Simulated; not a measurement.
Values are calculated unless marked as measured or tabulated.
Neutral flerovium inside a hard spherical wall (all orbitals vanish at R), configuration held at [Rn] 5f14 6d10 7s2 7p2 and not refilled when levels cross. Code: a radial shooting solver on a logarithmic mesh with Libxc functionals. Model: scalar-relativistic Kohn-Sham, PBE, spin-polarised, spherical densities, point nucleus; open shells are filled with parallel spins first (spin-orbit coupling, left out, can overturn this in heavy ions). Eigenvalues in eV for spin up, with the zero of energy where the potential of the charges vanishes at infinity; a dash marks a level that is unbound or too diffuse for the functional's potential to be trusted. A positive occupied level is held by the wall or, in an anion where self-interaction has pushed it up, behind a barrier. The pressure on the wall is -dE/dV.

R (bohr)  E (hartree)  kinetic (hartree)    e(6p)    e(6d)    e(7s)   e(7p)  e(7d, empty)  e(6f, empty)  pressure (GPa)
free      -49435.8961          68228.965  -77.270  -17.066  -16.026  -3.610             -             -               0
20        -49435.8961          68228.967  -77.270  -17.066  -16.026  -3.610         0.453         1.297        < 0.0001
12        -49435.8959          68228.968  -77.249  -17.045  -16.007  -3.594         1.119         3.010         0.00294
8         -49435.8871          68229.022  -76.835  -16.643  -15.647  -3.226         3.253         6.496           0.313
6         -49435.8328          68229.289  -75.668  -15.534  -14.688  -1.867         7.514        11.044            4.20
5         -49435.7093          68229.890  -74.114  -14.103  -13.416   0.384        13.074        15.434            20.2
4         -49435.2279          68232.282  -70.198  -10.569   -9.879   6.846        26.336        23.775             138
3         -49432.5912          68244.567  -57.961    1.098    4.380  31.017        66.536        45.117            1550
2         -49409.1980          68339.110   -9.970   58.440   95.254  164.90        242.12        132.92           38100
1.5       -49332.2603          68618.284   91.838   191.85   327.63  461.67        585.17        310.46          327000

Time and hardware: 10 timed runs behind this took 0.41 to 0.48 s of wall time each (median 0.46 s), on one thread (processor not recorded).
